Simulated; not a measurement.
Trial structure: NH4, start shape: square pyramidal with the centre at the apex.

```xyz
5

N      0.0000     0.0000     0.3403
H      0.9122     0.0000    -0.0851
H      0.0000     0.9122    -0.0851
H     -0.9122     0.0000    -0.0851
H      0.0000    -0.9122    -0.0851
```
Charge 0, spin multiplicity 2.

Level of theory: PBE/6-31G, unrestricted.

After 5 energy evaluations the energy has fallen by 2.39 eV and the intended bonds are there, in a shape that is square planar. The end point (D4h): saddle of order 2, 2285i, 1377i cm⁻¹. The lowest imaginary mode moves mainly H2, H3, H4, H5.
Displaced along the imaginary mode, the structure relaxes by a further 2.37 eV and now the bonds are those of the previous point, in a shape that is tetrahedral (now against before: sorted bond angles differing by up to 70°). The end point (Td): minimum.

Final distances N1–H2 1.098 Å, N1–H3 1.098 Å, N1–H4 1.098 Å, N1–H5 1.098 Å; angles at N1 109, 109, 109, 109, 110, 110°.

Another start of this set ends 0.49 eV lower at this level (H3N + H, closest contact N···H 2.23 Å; C3v). At the end point <S²> = 0.75. Bonds are judged by distance (1.2 times the sum of covalent radii, 1.32 for bridging hydrogen, 1.5 where pieces are held stiffly; atoms across a flat four-ring of two O, N, S or halogen bridges, and doubly bridged s-block atoms, are not joined).
